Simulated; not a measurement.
**Nudged elastic band run: ClFGeH2O**

The input (input.yaml):

```yaml
crystal:
  periodic: [false, false, false]
  atoms:
    - { symbol: Ge, position_ang: [0.232583, -0.033362, 0.030552] }
    - { symbol: F, position_ang: [0.122235, 0.03488, 1.737521] }
    - { symbol: H, position_ang: [1.675757, 0.031015, -0.397023] }
    - { symbol: O, position_ang: [-0.649047, 1.307801, -0.612639] }
    - { symbol: H, position_ang: [-1.5723, 1.382576, -0.419607] }
    - { symbol: Cl, position_ang: [-0.704029, -1.876509, -0.515807] }
basis:
  gaussian: { orbitals: def2-SVP }
hamiltonian:
  xc: hf
neb:
  order_check: false
  images: 7
  f_tol: 0.05
  max_iterations: 60
  final_atoms:
    - { symbol: Ge, position_ang: [0.32587271, 0.46322477, -1.27717467] }
    - { symbol: F, position_ang: [1.22658514, 0.08946806, 1.31773875] }
    - { symbol: H, position_ang: [0.81317138, -0.71863493, 1.35775834] }
    - { symbol: O, position_ang: [-1.00511922, 1.46123192, -0.73889488] }
    - { symbol: H, position_ang: [-1.72884295, 1.08461292, -0.25722953] }
    - { symbol: Cl, position_ang: [-0.52646807, -1.53350174, -0.57920101] }
  initial_path:
    images:
      - { positions_ang: [[0.232583, -0.033362, 0.030552], [0.122235, 0.03488, 1.737521], [1.675757, 0.031015, -0.397023], [-0.649047, 1.307801, -0.612639], [-1.5723, 1.382576, -0.419607], [-0.704029, -1.876509, -0.515807]] }
      - { positions_ang: [[0.17460888, -0.02488172, 0.02270802], [0.36416586, 0.02798157, 1.68597572], [1.68228414, 0.02503343, -0.19529848], [-0.6973341, 1.34106758, -0.60621015], [-1.6294343, 1.33856184, -0.5151437], [-0.78909149, -1.86136169, -0.56903441]] }
      - { positions_ang: [[0.11663476, -0.01640145, 0.01486403], [0.60609671, 0.02108313, 1.63443043], [1.68881129, 0.01905185, 0.00642604], [-0.74562119, 1.37433417, -0.5997813], [-1.6865686, 1.29454768, -0.61068039], [-0.87415397, -1.84621438, -0.62226181]] }
      - { positions_ang: [[0.05866064, -0.00792117, 0.00702005], [0.84802757, 0.0141847, 1.58288515], [1.69533843, 0.01307028, 0.20815057], [-0.79390829, 1.40760075, -0.59335246], [-1.74370289, 1.25053352, -0.70621709], [-0.95921646, -1.83106708, -0.67548922]] }
      - { positions_ang: [[0.00068652, 0.00055911, -0.00082393], [1.08995843, 0.00728627, 1.53133987], [1.70186558, 0.0070887, 0.40987509], [-0.84219539, 1.44086734, -0.58692361], [-1.80083719, 1.20651936, -0.80175379], [-1.04427894, -1.81591977, -0.72871663]] }
      - { positions_ang: [[0.08198307, 0.11622552, -0.31991162], [1.12411511, 0.02783172, 1.47793959], [1.47969203, -0.17434221, 0.6468459], [-0.88292635, 1.44595848, -0.62491643], [-1.78283863, 1.17604275, -0.66562272], [-0.91482623, -1.74531526, -0.69133772]] }
      - { positions_ang: [[0.16327962, 0.23189194, -0.6389993], [1.15827178, 0.04837716, 1.42453931], [1.25751848, -0.35577311, 0.88381672], [-0.9236573, 1.45104963, -0.66290925], [-1.76484007, 1.14556614, -0.52949166], [-0.78537351, -1.67471075, -0.65395882]] }
      - { positions_ang: [[0.24457617, 0.34755835, -0.95808699], [1.19242846, 0.06892261, 1.37113903], [1.03534493, -0.53720402, 1.12078753], [-0.96438826, 1.45614077, -0.70090207], [-1.74684151, 1.11508953, -0.39336059], [-0.65592079, -1.60410625, -0.61657991]] }
      - { positions_ang: [[0.32587271, 0.46322477, -1.27717467], [1.22658514, 0.08946806, 1.31773875], [0.81317138, -0.71863493, 1.35775834], [-1.00511922, 1.46123192, -0.73889488], [-1.72884295, 1.08461292, -0.25722953], [-0.52646807, -1.53350174, -0.57920101]] }
```

Run as:

```bash
$ dft run input.yaml --threads 1 --pin off --max-ram 2048MiB --backend cpu --events-out ev --progress --plain --runs-dir out
```

Output, in part (warnings, iteration lines, the closing report on the highest movable image, with atoms numbered from 0):

```
NEB end point (image 0): max|allowed force component| = 1.110e-2 eV/Å (the criterion of neb.relax_end_points is 1.000e-2)
NEB end point (image 8): max|allowed force component| = 3.013e-2 eV/Å (the criterion of neb.relax_end_points is 1.000e-2)
NEB iter   1: max|band force component| = 3.530e1 eV/Å  barrier→ = 5.9765 eV  barrier← = 4.9399 eV  Δτ_max = 0.2000 Å  (320 SCF iters)
NEB iter   2: max|band force component| = 3.094e0 eV/Å  barrier→ = 3.5073 eV  barrier← = 2.4707 eV  Δτ_max = 0.1975 Å  (272 SCF iters)
NEB iter   3: max|band force component| = 2.194e0 eV/Å  barrier→ = 3.5985 eV  barrier← = 2.5619 eV  Δτ_max = 0.1986 Å  (236 SCF iters)
NEB iter   4: max|band force component| = 2.088e1 eV/Å  barrier→ = 3.4554 eV  barrier← = 2.4188 eV  Δτ_max = 0.1038 Å  (253 SCF iters)
NEB iter   5: max|band force component| = 1.781e0 eV/Å  barrier→ = 3.1255 eV  barrier← = 2.0889 eV  Δτ_max = 0.2000 Å  (234 SCF iters)
NEB iter   6: max|band force component| = 1.168e1 eV/Å  barrier→ = 3.7659 eV  barrier← = 2.7293 eV  Δτ_max = 0.1013 Å  (253 SCF iters)
NEB iter   7: max|band force component| = 2.670e0 eV/Å  barrier→ = 3.7067 eV  barrier← = 2.6701 eV  Δτ_max = 0.1983 Å  (240 SCF iters)
NEB iter   8: max|band force component| = 3.400e0 eV/Å  barrier→ = 3.0090 eV  barrier← = 1.9724 eV  Δτ_max = 0.0988 Å  (247 SCF iters)
NEB iter   9: max|band force component| = 1.998e0 eV/Å  barrier→ = 2.8641 eV  barrier← = 1.8275 eV  Δτ_max = 0.0992 Å  (242 SCF iters)
NEB iter  10: max|band force component| = 1.315e0 eV/Å  barrier→ = 2.6227 eV  barrier← = 1.5861 eV  Δτ_max = 0.0999 Å  (241 SCF iters)
NEB iter  11: max|band force component| = 3.451e0 eV/Å  barrier→ = 2.6256 eV  barrier← = 1.5891 eV  CI = image 3  Δτ_max = 0.2000 Å  (246 SCF iters)
NEB iter  12: max|band force component| = 3.561e0 eV/Å  barrier→ = 3.8008 eV  barrier← = 2.7642 eV  CI = image 3  Δτ_max = 0.1004 Å  (243 SCF iters)
NEB iter  13: max|band force component| = 1.852e0 eV/Å  barrier→ = 3.6112 eV  barrier← = 2.5746 eV  CI = image 3  Δτ_max = 0.1945 Å  (244 SCF iters)
NEB iter  14: max|band force component| = 8.665e-1 eV/Å  barrier→ = 3.5032 eV  barrier← = 2.4666 eV  CI = image 3  Δτ_max = 0.1747 Å  (251 SCF iters)
NEB iter  15: max|band force component| = 2.156e-1 eV/Å  barrier→ = 3.5002 eV  barrier← = 2.4636 eV  CI = image 3  Δτ_max = 0.1281 Å  (247 SCF iters)
NEB iter  16: max|band force component| = 6.029e-1 eV/Å  barrier→ = 3.4995 eV  barrier← = 2.4629 eV  CI = image 3  Δτ_max = 0.0664 Å  (232 SCF iters)
NEB iter  17: max|band force component| = 1.887e-1 eV/Å  barrier→ = 3.4988 eV  barrier← = 2.4623 eV  CI = image 3  Δτ_max = 0.1286 Å  (240 SCF iters)
NEB iter  18: max|band force component| = 1.193e-1 eV/Å  barrier→ = 3.4986 eV  barrier← = 2.4620 eV  CI = image 3  Δτ_max = 0.0465 Å  (236 SCF iters)
NEB iter  19: max|band force component| = 7.478e-2 eV/Å  barrier→ = 3.4986 eV  barrier← = 2.4620 eV  CI = image 3  Δτ_max = 0.0178 Å  (212 SCF iters)
NEB iter  20: max|band force component| = 4.372e-2 eV/Å  barrier→ = 3.4986 eV  barrier← = 2.4620 eV  CI = image 3  Δτ_max = 0.0000 Å  (465 SCF iters)
Total energy: -73736.42568819 eV, -2709.7636636964 hartree
Atom 0 at     0.250143     0.012025    -0.396857 Å, force    -0.002461     0.004741    -0.001352 eV/Å
Atom 1 at     0.837579    -0.001174     1.492254 Å, force    -0.003558     0.000737     0.002113 eV/Å
Atom 2 at     1.622116     0.027390     0.459581 Å, force     0.007888    -0.000968    -0.000905 eV/Å
Atom 3 at    -0.832805     1.350682    -0.579341 Å, force     0.001768    -0.007349     0.000986 eV/Å
Atom 4 at    -1.765378     1.188228    -0.538887 Å, force    -0.002887     0.004023    -0.000396 eV/Å
Atom 5 at    -1.006456    -1.730749    -0.613753 Å, force    -0.000749    -0.001185    -0.000446 eV/Å
Dipole moment:    -0.013601     0.063011    -0.378991 e Å
```

The forces met the threshold. Neighbouring images differ by up to 1.9 eV, so the band resolves the path poorly. A vibrational analysis at the climbing image gives one clearly imaginary mode, 1895i cm⁻¹: a first-order saddle point. The orbitals stay closed-shell, which can raise the energy where a bond breaks towards radicals; this wasn't checked here.

Final band (atoms are numbered from 1 in the order of the input):

```
image  path coordinate (Å)  energy (eV)  Ge1–F2 (Å)  Ge1–H3 (Å)  F2–H3 (Å)
    0                 0.00         0.00        1.71        1.51       2.64
    1                 0.48         0.23        1.71        1.50       2.34
    2                 0.97         1.64        1.77        1.51       1.82
    3                 1.45         3.50        1.98        1.62       1.30
    4                 2.05         1.58        2.40        2.20       0.92
    5                 2.65         1.20        2.66        2.94       0.90
    6                 3.25         1.15        2.76        3.34       0.90
    7                 3.85         1.09        2.79        3.26       0.90
    8                 4.45         1.04        2.77        2.93       0.91
```

Time of the run: 3.3 min on 1 thread of Intel(R) Xeon(R) Platinum 8488C (Sapphire Rapids), on a shared host, peak memory 0.2 GiB.
